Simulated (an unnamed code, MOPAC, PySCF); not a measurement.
Dimer: H2O (SMILES O) (first 3 atoms) with C3H6O (SMILES CC(C)=O); geometry from B3LYP-D3(BJ)/def2-TZVP, rigid monomers moved along the line of their centres of mass till H2···O7 is 2.63 Å.
(charge 0, multiplicity 1):
```json
[
 {"atom": "O", "x (Å)": "-0.7171", "y (Å)": "0.5854", "z (Å)": "0.4508"},
 {"atom": "H", "x (Å)": "-0.6253", "y (Å)": "-0.0665", "z (Å)": "1.1680"},
 {"atom": "H", "x (Å)": "-0.5881", "y (Å)": "0.0952", "z (Å)": "-0.3662"},
 {"atom": "C", "x (Å)": "0.5110", "y (Å)": "1.1224", "z (Å)": "4.2610"},
 {"atom": "C", "x (Å)": "0.3502", "y (Å)": "-0.3669", "z (Å)": "4.4294"},
 {"atom": "C", "x (Å)": "0.7077", "y (Å)": "-0.9439", "z (Å)": "5.7762"},
 {"atom": "O", "x (Å)": "-0.0536", "y (Å)": "-1.0799", "z (Å)": "3.5321"},
 {"atom": "H", "x (Å)": "1.4560", "y (Å)": "1.4595", "z (Å)": "4.6917"},
 {"atom": "H", "x (Å)": "0.4434", "y (Å)": "1.4057", "z (Å)": "3.2132"},
 {"atom": "H", "x (Å)": "-0.2870", "y (Å)": "1.6233", "z (Å)": "4.8175"},
 {"atom": "H", "x (Å)": "0.4040", "y (Å)": "-1.9863", "z (Å)": "5.8344"},
 {"atom": "H", "x (Å)": "1.7892", "y (Å)": "-0.8722", "z (Å)": "5.9219"},
 {"atom": "H", "x (Å)": "0.2417", "y (Å)": "-0.3676", "z (Å)": "6.5784"}
]
```

Counterpoise-corrected where a basis set is named; no monomer relaxation. Rows marked so take none.

Frozen-core correlation. Rows in 6-31G* carry no dispersion term and start afresh at each structure (6-31G* with six Cartesian d functions). The state that PM3, PM7 reach isn't checked; PM7 holds dispersion and hydrogen-bond terms.

Run with the unnamed code with Gaussian orbitals; MOPAC for PM3, PM7 (differences of heats of formation); PySCF for 6-31G* rows, the dispersion terms. Values without a source in brackets are computed.

```tsv
level	interaction energy (meV)
PM3	-83.7
PM7	-183.6
PBE/def2-TZVPPD	-164.6
PBE-D3(BJ)/def2-TZVPPD	-186.9
r2SCAN-D3(BJ)/def2-TZVPPD	-182.0
B3LYP/6-31G*	-152.5
B3LYP/6-31G* (no counterpoise)	[?]
B3LYP-D3(BJ)/def2-TZVPPD	-181.5
CCSD(T)/aug-cc-pVDZ	[?]
```

Task: Complete the blanks.

Result: 
- B3LYP/6-31G* (no counterpoise), interaction energy (meV): -218.8
- CCSD(T)/aug-cc-pVDZ, interaction energy (meV): -169.2
